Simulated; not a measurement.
Species: Sg3+. Configuration: [Rn] 5f14 6d3. All-electron calculation, non-relativistic Kohn-Sham, LB94 model potential, spin-polarised, spherical densities, point nucleus; open shells are filled with parallel spins first (spin-orbit coupling, left out, can overturn this in heavy ions); relativity is left out, which matters for an element this heavy. Program: a radial shooting solver on a logarithmic mesh with Libxc functionals.

Normalised radial functions P(r) = r R(r), r in bohr:

```
   r/bohr * 6p down, o 6d down (the largest magnitude, 0.985, reaches the edge; | marks zero, & curves that meet)
  0.00213                             &
  0.00248                             &
 0.002887                             &
 0.003361                             &
 0.003882                             &
 0.004519                             o*
 0.005261                             o*
 0.006124                             o*
  0.00713                             o*
 0.008234                             o *
 0.009585                             o *
  0.01116                             o *
  0.01299                             o  *
  0.01512                             o   *
  0.01747                             |o  *
  0.02033                             |o   *
  0.02367                             |o   *
  0.02756                             | o  *
  0.03208                             | o  *
  0.03705                             |  o *
  0.04313                             |  &
  0.05021                             | * o
  0.05845                            *|    o
  0.06805                          *  |    o
  0.07922                       *     |    o
  0.09149                      *      |    o
   0.1065                      *      |  o
    0.124                        *    |o
   0.1444                           & |
    0.168                        o    |  *
   0.1941                      o      |      *
   0.2259                      o      |         *
    0.263                       o     |        *
   0.3062                          o  |   *
   0.3565                          *  | o
   0.4117                   *         |      o
   0.4793               *             |         o
   0.5579               *             |          o
   0.6495                     *       |       o
   0.7562                             | *o
   0.8733                         o   |            *
    1.017                  o          |                    *
    1.184            o                |                         *
    1.378        o                    |                          *
    1.604      o                      |                       *
    1.867       o                     |                  *
    2.157          o                  |            *
    2.511              o              |       *
    2.923                  o          |   *
    3.402                      o      | *
    3.961                         o   |*
    4.574                           o *
    5.325                            o*
      6.2                             &
```

6p down: eigenvalue -69.475 eV, 4 radial nodes at r = 0.0561, 0.152, 0.337, 0.732 bohr, <r> = 1.45 bohr, 90 % of the charge inside 2.08 bohr. 6d down (empty): eigenvalue -38.123 eV, 3 radial nodes at r = 0.131, 0.334, 0.802 bohr, <r> = 1.90 bohr, 90 % of the charge inside 2.81 bohr.

The run behind this took 3.5 s of wall time on one thread (processor not recorded).
